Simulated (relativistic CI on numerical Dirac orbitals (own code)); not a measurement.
Calculated at this level of theory: Dirac-Coulomb-Breit CI, orbitals from a KLI potential per configuration, model QED, unscaled Slater integrals (own radial code, finite nucleus).

The strongest absorption lines from the ground level of an ion, among the configurations computed and to levels below about 434 eV (vacuum wavelength in Å, gf): 30.421 (1), 31.285 (6.7), 32.673 (1.7), 45.418 (4.8e-06), 46.080 (9.1e-07), 49.741 (8.5e-06), 50.017 (2.2e-05), 50.962 (6.4e-06).

(1) Which ion is it?
A. Th³²⁺
B. Cm⁴⁰⁺
C. Cm³⁸⁺
D. No⁴⁴⁺

## Answers

(1) C. Cm³⁸⁺ has 58 electrons and the ground level 4s2 4p6 4d10 4f12 3H_6; the strongest line goes to 4s2 4p6 4d9 4f13 3G°_5. The pattern of lines fixes the number of electrons, and along that sequence the line energies rise steadily with the charge (about as its square where n changes within one kind of shell, about linearly where n is kept but much faster in heavy ions where fine structure, which grows about as Z⁴, sets the gap, and irregularly where shells cross), which fixes Z. Configurations outside the model, such as inner-shell arrays, can give stronger lines. At this charge energies of transitions that change n are usually good to better than 1 %, and those within a shell (Δn = 0) to a few per cent. Terms inside the open d or f shell come out 10 to 20 % too wide with unscaled integrals.

LS names give the leading component of a level, which can be under half, so a name can repeat, a term be missing and a line seem to break the LS rules.

The run behind this needed 2.8 s (wall time) on one thread (processor not recorded).
